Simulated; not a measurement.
Species: the berkelium ion Bk2+. Configuration: [Rn] 5f9. Calculated with a radial shooting solver on a logarithmic mesh with Libxc functionals: scalar-relativistic Kohn-Sham, PBE, spin-polarised, spherical densities, finite nucleus; open shells are filled with parallel spins first (spin-orbit coupling, left out, can overturn this in heavy ions); Fermi nuclear charge, rms radius 5.82 fm (estimated from 0.836 A^(1/3) + 0.57 fm).

Normalised radial functions P(r) = r R(r), r in bohr:

r         6s down    5f up
0.001671   0.1048   0.0000
0.002247   0.1197   0.0000
0.002997   0.1321   0.0000
0.00403    0.1398   0.0000
0.005418   0.1378   0.0000
0.007284   0.1202   0.0001
0.009715   0.0820   0.0002
0.01306    0.0175   0.0005
0.01756   -0.0687   0.0013
0.02342   -0.1549   0.0035
0.03149   -0.2066   0.0094
0.04234   -0.1688   0.0236
0.05692   -0.0139   0.0552
0.07592    0.1923   0.1158
0.1021     0.2900   0.2209
0.1372     0.1036   0.3617
0.1845    -0.2671   0.4822
0.2461    -0.3866   0.4758
0.3309     0.0208   0.2415
0.4448     0.5322  -0.2076
0.598      0.3904  -0.6876
0.7977    -0.3692  -0.9538
1.072     -0.9861  -0.9304
1.442     -0.9504  -0.7105
1.923     -0.5449  -0.4536
2.586     -0.1878  -0.2381
3.476     -0.0369  -0.1012
4.674     -0.0036  -0.0319

6s down: eigenvalue -66.836 eV, 5 radial nodes at r = 0.0139, 0.0581, 0.150, 0.327, 0.702 bohr, <r> = 1.34 bohr, 90 % of the charge inside 1.90 bohr. 5f up: eigenvalue -18.750 eV, 1 radial node at r = 0.393 bohr, <r> = 1.21 bohr, 90 % of the charge inside 1.95 bohr.

The run behind this took 0.24 s on one thread (processor not recorded).
